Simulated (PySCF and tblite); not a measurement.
The numbers below are computed, except where a source is named.
Stationary points of C₅H₈OS at GFN2-xTB, in Å:

Structure A

```
 1 C    -1.988   -0.163   -0.234
 2 C    -1.323    0.324    1.035
 3 O    -1.955    0.439    2.063
 4 C     0.089    0.726    0.993
 5 C     1.090    0.321    0.199
 6 C     1.067   -0.736   -0.853
 7 S     2.657    1.110    0.444
 8 H    -1.923   -1.249   -0.285
 9 H    -3.043    0.098   -0.190
10 H    -1.536    0.271   -1.120
11 H     0.331    1.443    1.768
12 H     1.969   -1.345   -0.796
13 H     1.031   -0.281   -1.844
14 H     0.209   -1.388   -0.735
15 H     3.316    0.453   -0.511
```

Structure B

```
 1 C    -2.578    0.434    0.288
 2 C    -1.257   -0.279    0.112
 3 O    -1.192   -1.490    0.036
 4 C    -0.115    0.631    0.047
 5 C     1.174    0.279   -0.106
 6 C     1.699   -1.104   -0.239
 7 S     2.373    1.576   -0.156
 8 H    -3.388   -0.289    0.328
 9 H    -2.562    1.015    1.209
10 H    -2.740    1.119   -0.542
11 H    -0.352    1.683    0.132
12 H     2.404   -1.320    0.564
13 H     2.219   -1.221   -1.190
14 H     0.875   -1.812   -0.193
15 H     3.437    0.787   -0.311
```

Structure C

```
 1 C    -2.178    0.086   -0.190
 2 C    -1.211   -0.133    0.948
 3 O    -1.429   -0.876    1.868
 4 C     0.022    0.705    0.851
 5 C     1.100    0.381    0.147
 6 C     1.263   -0.880   -0.635
 7 S     2.476    1.508    0.104
 8 H    -3.010   -0.611   -0.120
 9 H    -2.557    1.105   -0.134
10 H    -1.669   -0.026   -1.144
11 H    -0.007    1.619    1.428
12 H     2.146   -1.423   -0.296
13 H     1.386   -0.661   -1.697
14 H     0.396   -1.522   -0.502
15 H     3.272    0.730   -0.626
```

The path came from a restrained scan, a climbing-image band and a saddle search at GFN2-xTB; energies are BP86/pcSseg-1 + D3(BJ)//GFN2-xTB, thermal terms GFN2-xTB.

Q: Which structure is a saddle point, and along which motion?

A: C: one imaginary mode (58i cm⁻¹ at GFN2-xTB, mostly on O3, C1, C6), along the rotation about the C2–C4 bond (torsion C1–C2–C4–C5 from -180° to -28°, rising).

Q: Give their symmetry and energies above the lowest.

A: A C1, 5.1 kcal/mol; B Cs, 0.0 kcal/mol; C C1, 9.0 kcal/mol.

Cost: the calculation behind this (15 atoms in its input) took 1.8 min (wall time) on one thread of Arm Neoverse V1, with a peak memory of 0.63 GiB. The host was shared, so the time is rough.
